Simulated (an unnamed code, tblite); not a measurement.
Cost and result up the ladder for Al(SMe2)Cl3 (C₂H₆AlCl₃S) (13 atoms). The state is a singlet with charge 0. Geometry: PBE-D4/def2-SVP.

```xyz
13

Al    1.7952   -0.6827   -0.4352
S    -0.6185   -0.6813   -0.3456
C    -0.9739    0.9596   -1.0549
C    -0.8750   -0.3824    1.4343
H    -0.3371    1.7230   -0.5673
H    -2.0503    1.1853   -0.9344
H    -0.7165    0.8895   -2.1285
H    -0.2479    0.4686    1.7641
H    -1.9493   -0.1976    1.6237
H    -0.5493   -1.3067    1.9474
Cl    2.0898   -0.7334   -2.5408
Cl    2.2000   -2.4259    0.7151
Cl    2.2328    1.1839    0.5221
```

The unnamed code on 2 threads of AMD EPYC 7R13 on a shared host and a share (18 GiB) of an NVIDIA H100 80GB HBM3; xTB runs through tblite. Times are rough, summed over both states, and most runs start from the orbitals of an earlier one. PBE0-D4/def2-TZVP serves as the yardstick here, not as an exact answer. The other state is a triplet.

The xTB rows come from tblite.

xTB has no spin-polarisation term.

```
                            level  functions  vertical triplet (eV)  difference from PBE0-D4/def2-TZVP (eV)
                         GFN2-xTB         59                   5.06                                   -0.97
                         GFN1-xTB         65                   5.45                                   -0.58
r2SCAN-D4/def2-TZVP (with forces)        283                   5.87                                   -0.16
                 PBE-D4/def2-TZVP        283                   5.70                                   -0.33
                PBE0-D4/def2-TZVP        283                   6.03                                    0.00
```

(1) Estimate how long each takes.

## Answers

(1) r2SCAN-D4/def2-TZVP (with forces) 13 s; PBE0-D4/def2-TZVP 14 s; PBE-D4/def2-TZVP 17 s. On shared hardware such times vary by a factor of up to 3.
